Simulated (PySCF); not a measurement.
## Correlation energy of Rh⁺ (rhodium, charge +1)

[Kr] 4d7 5s1, high-spin 5F determinant (an excited configuration). Computed with PySCF 2.14 in x2c-TZVPPall (8s6p6d2f1g, 79 functions), with scalar relativity by spin-free X2C-1e. Frozen: [Ar] 3d10; 16 electrons correlated.

| level | correlation energy (mhartree) |
| --- | --- |
| CCSD | -478.21 |
| (T) | -11.78 |
| CCSD(T) | -489.99 |

Diagnostics: T1 = 0.0085, D1 = 0.0377, largest double amplitude 0.024.

Problem. Is a single reference adequate?

Solution. Yes, within this model without spin-orbit coupling: T1 lies below 0.03 and no double amplitude reaches 0.07.

This basis was not built for core-valence correlation, so the inner-shell part is incomplete.
